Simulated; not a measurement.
All-electron atom: He+ in 1s1.

Method: scalar-relativistic Kohn-Sham, exchange-only LDA, spin-polarised, spherical densities, point nucleus; open shells are filled with parallel spins first; computed with a radial shooting solver on a logarithmic mesh with Libxc functionals.

Energy parts (hartree):
| part | energy |
|---|---|
| total | -1.91269 |
| kinetic | 1.91289 |
| electron-nucleus | -3.91146 |
| Hartree | 0.60735 |
| exchange | -0.52148 |

Orbitals (lengths in bohr, moments of r in powers of bohr; <r^-3> diverges for s and p1/2):
orbital,occ.,eigenvalue (hartree),<r^-3>,<r^2>
1s up,1,-1.47916,-,0.8068

The highest occupied level is 1s up at -40.250 eV. Summed over all electrons, <r^2> = 0.8068 bohr^2, which gives a Langevin (diamagnetic) susceptibility term of -0.639 x 10^-6 cm^3/mol.

The calculation behind this took 0.02 s of wall time on one thread (processor not recorded).
